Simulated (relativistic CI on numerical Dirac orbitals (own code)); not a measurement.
A reference radial Dirac CI calculation of Pa XXVI gave the lowest total energy -26967.36159 Ha in 12 SCF steps, from this input:

```
atom Pa  Z=91  charge=25  electrons=66
nucleus A=231  rms_radius_fm=5.6995
hamiltonian dirac-coulomb  breit=on  qed=on  c_scale=1
orbitals kli  potential=per-configuration
slater_scale 1
correlation none
mixing on
grid step=0.0125 r_max=7.7
scf mixing=0.4 start=green max_iterations=150 tolerance=2e-08 node_fill=0.05
configurations
  [Kr] 4d10 4f14 5s2 5p4
end
```

One setting was then changed (and the iteration limit cut to 63), and the output read:

```
SCF 1: [Kr] 4d10 4f14 5s2 5p4
 iter      energy (Ha)   residual   last orbital (Ha)
    1    -26614.438508   8.16e+00    -47.88900
    2    -26938.356704   3.94e+00    -36.45478
    3    -27023.785574   5.42e-01    -27.75243
    4    -27026.267776   3.99e-01    -28.03005
    5    -27027.082436   3.86e-02    -27.16773
orbital energies (Ha): 4p3/2 -58.2908  4d3/2 -49.2354  4d5/2 -47.7284  4f5/2 -35.8692  4f7/2 -35.4699  5s -31.8178  5p1/2 -29.4865  5p3/2 -27.1677
configuration averages (Ha): Dirac-Coulomb, Breit, QED
  5p4                         -27027.082436   35.942248   25.343468
levels: no., configuration, term, J, E (cm-1), weight
   1 5p4                    3P   2                0.0  0.70
   2 5p4                    1S   0            46513.1  0.63
   3 5p4                    3P   1           488450.0  1.00
   4 5p4                    1D   2           512461.9  0.70
   5 5p4                    3P   0          1021285.1  0.63
lowest total energy -26967.344498 Ha
end: converged
```

Task: Which setting was changed?
A. speed of light
B. charge
C. SCF tolerance
D. configuration list

Result: C. The SCF tolerance 0.3. This setting is bad on purpose; its numbers may not be properties of the ion.
